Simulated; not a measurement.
Reactions of `CC[SiH](O)O`.

Calculated with an electronic-structure code (gas phase, PBE0-D4/def2-TZVP geometries, no zero-point term in ΔE). CCSD(T)/CBS adds triple-zeta CCSD(T) − MP2 to the extrapolated MP2 energy (def2 sets, frozen cores). This one scheme is used for every species. For Br, V outer-core shells are correlated without core-valence functions, which leaves a few kJ/mol of doubt a bond. Scalar relativity is left out up to krypton. One conformer a species, not always the lowest.

**Question.** Order these by ΔE at CCSD(T)/CBS, lowest first. (An estimate is asked.)
A. `CC[SiH](O)O` + `B[Si](O)(F)F` → `CC[SiH](O)F` + `B[Si](O)(O)F`
B. `CC[SiH](O)O` + PH₃ → `CC[SiH](O)P` + H₂O
C. `CC[SiH](O)O` → `OCCO[SiH3]`
D. `CC[SiH](O)O` + `O[SiH](O)F` → `O[SiH](O)O[SiH](O)F` + ethane
E. `CC[SiH](O)O` + `O[SiH](F)S` → `O[SiH](O)S[SiH](O)F` + ethane
F. `CC[SiH](O)O` → `CC(O)O[SiH3]`
G. `CC[SiH](O)O` + HBr → `O[SiH](O)Br` + ethane
H. `CC[SiH](O)O` + `[NH]=[V]([F])([F])[F]` → `C[N]=[V]([F])([F])[F]` + `C[SiH](O)O`

**Answer.** D (-141.3 kJ/mol), G (-109.6 kJ/mol), E (-83.0 kJ/mol), H (-25.4 kJ/mol), A (-0.6 kJ/mol), B (+93.7 kJ/mol), F (+241.3 kJ/mol), C (+277.2 kJ/mol).

Largest T1 diagnostic: 0.029, for `[NH]=[V]([F])([F])[F]`, so its coupled-cluster energy is less sure.

Wall times of runs on species here: PBE0-D4/def2-TZVP vibrational analysis (14 runs), 0.8 s to 3.3 min each. They ran on 2 to 8 threads of various AMD EPYC and Arm Neoverse processors (where recorded). Some shared hosts; development build.
